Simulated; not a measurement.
Ionisation of the seaborgium ion Sg6+, [Rn] 5f14, to [Rn] 5f13 as the strength of local exchange is varied. Method: scalar-relativistic Kohn-Sham, Slater X-alpha exchange (alpha = 2/3 is LDA exchange), no correlation, spin-polarised, spherical densities, point nucleus; computed with a radial shooting solver on a logarithmic mesh with Libxc functionals.

alpha  E(Sg6+) (hartree)  exchange (hartree)  IE (eV)  -e of the level emptied (eV)  <r> of it (bohr)
0.599        -40436.6380           -522.5841   105.03                   94.426 (5f)            0.8575
0.607        -40443.6983           -529.6576   105.36                   94.749 (5f)            0.8567
0.667        -40496.6905           -582.7884   107.87                   97.192 (5f)            0.8513
0.702        -40527.6354           -613.8456   109.35                   98.632 (5f)            0.8481
0.81         -40623.2740           -709.9782   113.98                   103.14 (5f)            0.8386
0.893        -40696.9297           -784.1643   117.61                   106.68 (5f)            0.8316
0.933        -40732.4747           -820.0117   119.38                   108.41 (5f)            0.8282
0.993        -40785.8512           -873.8987   122.05                   111.03 (5f)            0.8233

NIST Atomic Spectra Database: 109 +/- 2 eV (theoretical). The Delta-SCF value meets it near alpha = 0.69. Open shells are spherical and high-spin; term and fine-structure splittings are not resolved. Spin-orbit splitting is averaged out at the scalar-relativistic level.

Beside tabulated values, note that scalar-relativistic runs lack spin-orbit coupling.

Time and hardware: 16 timed runs behind this took 0.46 to 0.49 s of wall time each (median 0.48 s), on one thread (processor not recorded).
